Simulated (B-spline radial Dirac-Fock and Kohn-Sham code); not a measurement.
# What relativity does to the binding energies of Ra¹⁹⁺

System: Ra¹⁹⁺ in the configuration [Xe] 4f14 5d1.

Both columns are ΔSCF binding energies of the configuration average from a radial B-spline solver: non-relativistic Hartree-Fock with a point nucleus, and Dirac-Fock with a finite nucleus and the Coulomb interaction alone, averaged over the two j levels with weights 2j+1.

| shell | Hartree-Fock (eV) | Dirac-Fock (eV) | shift (eV) | shift (%) |
| --- | --- | --- | --- | --- |
| 1s | 92550.3 | 104972.1 | +12421.80 | +13.42 |
| 2s | 16354.7 | 19754.5 | +3399.80 | +20.79 |
| 2p | 15785.5 | 16950.2 | +1164.69 | +7.38 |
| 3s | 4400.0 | 5269.6 | +869.58 | +19.76 |
| 3p | 4125.4 | 4458.7 | +333.26 | +8.08 |
| 3d | 3618.2 | 3593.1 | -25.07 | -0.69 |
| 4s | 1397.9 | 1631.3 | +233.41 | +16.70 |
| 4p | 1272.0 | 1357.8 | +85.76 | +6.74 |
| 4d | 1039.0 | 1030.8 | -8.15 | -0.78 |
| 4f | 719.5 | 691.6 | -27.88 | -3.88 |
| 5s | 573.7 | 635.9 | +62.27 | +10.86 |
| 5p | 518.3 | 539.8 | +21.49 | +4.15 |
| 5d | 433.0 | 430.3 | -2.74 | -0.63 |

Relativity binds 1s, 2s, 2p, 3s, 3p, 4s, 4p, 5s, 5p more strongly, among those listed most of all 2s in relative terms, and 3d, 4d, 4f, 5d more weakly, because the contracted s and p shells screen the nucleus better.

Values without a named source are computed, but for edge energies of neutral atoms, which are taken from tables.
